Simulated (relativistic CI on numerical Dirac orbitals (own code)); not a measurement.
# Inner-shell lines of Nd54+

Calculated at this level of theory: Dirac-Coulomb-Breit CI, KLI orbitals optimised for each configuration, QED by a radiative potential, valence Slater integrals scaled by 0.85 (own radial code, finite nucleus).

Configuration list: 1s2 2s2 2p2, 1s 2s2 2p3, 1s 2s2 2p2 3p, 1s 2s 2p3 3p, 1s2 2s 2p3, 1s 2s 2p4. Levels of other configurations are missing.

The table holds the strongest lines. The upper levels have an inner-shell vacancy. Auger decay, open to those above the ionisation limit, is not computed, and radiative decays to configurations outside the model are missing too. Absolute energies can be off by a few tenths of a per cent, and at this charge the scaling can make term splittings too narrow, so close lines can change order. LS names give the leading component, which can be well under half, for lower levels too. Brackets number the levels in order of energy.

```csv
E (eV),Upper,Lower,A (s⁻¹),gA (s⁻¹)
37273.6,1s 2s 2p4 5P_3 [24],1s2 2s 2p3 3D°_3 [9],2.81e+15,1.96e+16
37306.2,1s 2s 2p4 5P_3 [24],1s2 2s 2p3 5S°_2 [8],3.89e+15,2.72e+16
37311.4,1s 2s 2p4 3D_3 [33],1s2 2s 2p3 3P°_2 [14],4.75e+15,3.33e+16
37325.6,1s 2s2 2p3 3D°_3 [19],1s2 2s2 2p2 3P_2 [6],4.94e+15,3.45e+16
37342.3,1s 2s2 2p3 1P°_1 [17],1s2 2s2 2p2 1D_2 [3],6.32e+15,1.90e+16
37829.8,1s 2s 2p4 5P_3 [24],1s2 2s 2p3 3P°_2 [4],2.81e+15,1.96e+16
37883.0,1s 2s 2p4 3D_1 [27],1s2 2s 2p3 3D°_1 [5],1.27e+16,3.81e+16
37890.2,1s 2s 2p4 3D_3 [33],1s2 2s 2p3 3D°_3 [9],6.87e+15,4.81e+16
37893.5,1s 2s 2p4 3P_2 [25],1s2 2s 2p3 3P°_2 [4],1.13e+16,5.66e+16
37897.1,1s 2s2 2p3 1P°_1 [17],1s2 2s2 2p2 3P_0 [1],9.48e+15,2.84e+16
37901.7,1s 2s 2p4 5P_2 [32],1s2 2s 2p3 5S°_2 [8],6.64e+15,3.32e+16
37906.4,1s 2s 2p4 1P_1 [37],1s2 2s 2p3 1D°_2 [12],1.19e+16,3.57e+16
37920.7,1s 2s2 2p3 3S°_1 [20],1s2 2s2 2p2 3P_1 [2],1.19e+16,3.56e+16
37931.5,1s 2s2 2p3 1D°_2 [21],1s2 2s2 2p2 1D_2 [3],1.17e+16,5.85e+16
37937.3,1s 2s2 2p3 3P°_2 [30],1s2 2s2 2p2 3P_2 [6],7.58e+15,3.79e+16
37941.6,1s 2s 2p4 3D_2 [35],1s2 2s 2p3 3D°_3 [9],9.05e+15,4.52e+16
37946.0,1s 2s 2p4 1D_2 [39],1s2 2s 2p3 1D°_2 [12],5.70e+15,2.85e+16
37947.0,1s 2s 2p4 3S_1 [40],1s2 2s 2p3 3P°_2 [14],1.21e+16,3.62e+16
37950.8,1s 2s 2p4 3P_1 [34],1s2 2s 2p3 5S°_2 [8],1.05e+16,3.14e+16
37969.0,1s 2s2 2p3 1P°_1 [31],1s2 2s2 2p2 3P_2 [6],1.19e+16,3.58e+16
```

Timing: the calculation behind this took 0.37 s on one thread (processor not recorded).
